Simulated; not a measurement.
The radium ion Ra+, 87 electrons, occupied as [Rn] 7s1.

Calculated with a radial shooting solver on a logarithmic mesh with Libxc functionals: Dirac Kohn-Sham, Slater X-alpha with alpha = 1.005, spin-unpolarised, spherical densities, finite nucleus; Fermi nuclear charge, rms radius 5.7211 fm.

Energy parts (eV):
total: -686543.94
kinetic: 821519.56
electron-nucleus: -1750318.64
Hartree: 259592.51
exchange: -17337.37

Orbitals (lengths in bohr, moments of r in powers of bohr; r(max) is where P^2 peaks; r(90%) holds 90 % of the orbital's charge):
| orbital | occ. | eigenvalue (eV) | r(max) | r(90%) | <r> | small-component weight |
|---|---|---|---|---|---|---|
| 1s1/2 | 2 | -104332.6 | 0.008774 | 0.0268 | 0.01455 | 1.15e-01 |
| 2s1/2 | 2 | -19240.29 | 0.05179 | 0.0951 | 0.06031 | 2.70e-02 |
| 2p1/2 | 2 | -18570.05 | 0.03729 | 0.0826 | 0.04903 | 2.71e-02 |
| 2p3/2 | 4 | -15463.97 | 0.04572 | 0.0954 | 0.05871 | 2.33e-02 |
| 3s1/2 | 2 | -4802.549 | 0.1457 | 0.231 | 0.1566 | 9.22e-03 |
| 3p1/2 | 2 | -4489.853 | 0.1350 | 0.223 | 0.1473 | 9.19e-03 |
| 3p3/2 | 4 | -3780.265 | 0.1519 | 0.247 | 0.1648 | 8.07e-03 |
| 3d3/2 | 4 | -3265.409 | 0.1171 | 0.221 | 0.1423 | 7.97e-03 |
| 3d5/2 | 6 | -3117.441 | 0.1216 | 0.228 | 0.1475 | 7.68e-03 |
| 4s1/2 | 2 | -1196.409 | 0.3249 | 0.490 | 0.3417 | 3.30e-03 |
| 4p1/2 | 2 | -1055.344 | 0.3209 | 0.494 | 0.3404 | 3.20e-03 |
| 4p3/2 | 4 | -873.4907 | 0.3539 | 0.543 | 0.3757 | 2.77e-03 |
| 4d3/2 | 4 | -642.9220 | 0.3422 | 0.555 | 0.3740 | 2.57e-03 |
| 4d5/2 | 6 | -608.8393 | 0.3519 | 0.570 | 0.3849 | 2.46e-03 |
| 4f5/2 | 6 | -305.4556 | 0.3022 | 0.590 | 0.3787 | 2.13e-03 |
| 4f7/2 | 8 | -296.8381 | 0.3065 | 0.598 | 0.3842 | 2.08e-03 |
| 5s1/2 | 2 | -259.6579 | 0.6832 | 1.02 | 0.7240 | 1.01e-03 |
| 5p1/2 | 2 | -206.3271 | 0.7057 | 1.08 | 0.7571 | 9.23e-04 |
| 5p3/2 | 4 | -165.6434 | 0.7773 | 1.19 | 0.8367 | 7.80e-04 |
| 5d3/2 | 4 | -87.0860 | 0.8525 | 1.40 | 0.9560 | 5.96e-04 |
| 5d5/2 | 6 | -81.1718 | 0.8770 | 1.44 | 0.9856 | 5.65e-04 |
| 6s1/2 | 2 | -45.2327 | 1.488 | 2.32 | 1.629 | 2.34e-04 |
| 6p1/2 | 2 | -30.5241 | 1.638 | 2.64 | 1.836 | 1.83e-04 |
| 6p3/2 | 4 | -24.1658 | 1.833 | 2.98 | 2.066 | 1.45e-04 |
| 7s1/2 | 1 | -8.8561 | 3.602 | 5.71 | 4.001 | 4.09e-05 |

The highest occupied level is 7s1/2 at -8.856 eV. Summed over all electrons, <r^2> = 72.70 bohr^2, which gives a Langevin (diamagnetic) susceptibility term of -57.6 x 10^-6 cm^3/mol.

Run time: the run behind this took 0.14 s of wall time on one thread (processor not recorded).
